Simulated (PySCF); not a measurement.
Electrostatic solvation of a mixed set.

Computed with PySCF at PBE0/pcSseg-1, non-relativistic, each on one gas-phase PBE0-D3(BJ)/def2-SVP geometry that isn't relaxed in the solvent. The solvent is an IEF-PCM continuum (van der Waals radii × 1.2). Only the electrostatic response of the medium enters.

Question: Order them by E(solvent) − E(gas) in tetrahydrofuran (ε = 7.426), most negative first (kcal/mol).
A. `[O:1]=[C:2]([OH:3])[c:4]1[n:5][cH:6][n:7][c:8]([Cl:9])[n:10]1` with O1–C2–O3–H 0°, O1–C2–C4–N5 -5°
B. `[N:1]#[C:2][CH2:3][c:4]1[cH:5][cH:6][c:7]([F:8])[cH:9][cH:10]1` with C2–C3–C4–C5 90°
C. `[CH3:1][C:2]1=[CH:3][C:4]/1=[CH:5]/[B:6]([OH:7])[OH:8]` with C5–B6–O7–H 0°, C5–B6–O8–H 180°
D. `CC#CB1OCCO1`
E. `[CH:1]#[C:2][B:3]([OH:4])[O:5][CH:6]1[CH2:7][CH2:8]1` with C2–B3–O4–H 180°, C2–B3–O5–C6 0°, B3–O5–C6–C7 146°
F. `[OH:1][B:2]([OH:3])[C:4]1=[CH:5][CH:6]=[CH:7][CH2:8]1` with H–O1–B2–O3 179°, O1–B2–O3–H 0°

Answer: A (-9.4), B (-7.4), C (-6.9), F (-6.4), D (-5.9), E (-5.6).

| SMILES | charge | ΔE (kcal/mol) | polarisation term (kcal/mol) | HOMO shift (eV) | dipole gas (D) | dipole solvent (D) | atoms |
| --- | --- | --- | --- | --- | --- | --- | --- |
| O=C(O)c1ncnc(Cl)n1 | 0 | -9.4 | -10.3 | -0.03 | 0.51 | 0.54 | 12 |
| N#CCc1ccc(F)cc1 | 0 | -7.4 | -8.6 | +0.20 | 3.56 | 4.39 | 16 |
| CC1=CC/1=C/B(O)O | 0 | -6.9 | -7.5 | -0.15 | 2.13 | 2.71 | 15 |
| OB(O)C1=CC=CC1 | 0 | -6.4 | -6.8 | 0.00 | 0.99 | 1.28 | 15 |
| CC#CB1OCCO1 | 0 | -5.9 | -6.8 | -0.27 | 0.77 | 0.85 | 15 |
| C#CB(O)OC1CC1 | 0 | -5.6 | -6.1 | +0.03 | 1.80 | 2.14 | 15 |

Over the 6 neutral species the correlation coefficient of ΔE with the squared gas-phase dipole is -0.01. The polarisation term is half the interaction of the solute with the induced surface charges.

Timing: 12 timed runs behind this (PBE0/pcSseg-1 NMR shielding; inputs of 12 to 16 atoms) took 19 to 73 s of wall time each (median 29 s), on one thread of various Arm Neoverse and Intel Xeon processors (where recorded). Some hosts were shared with other jobs.
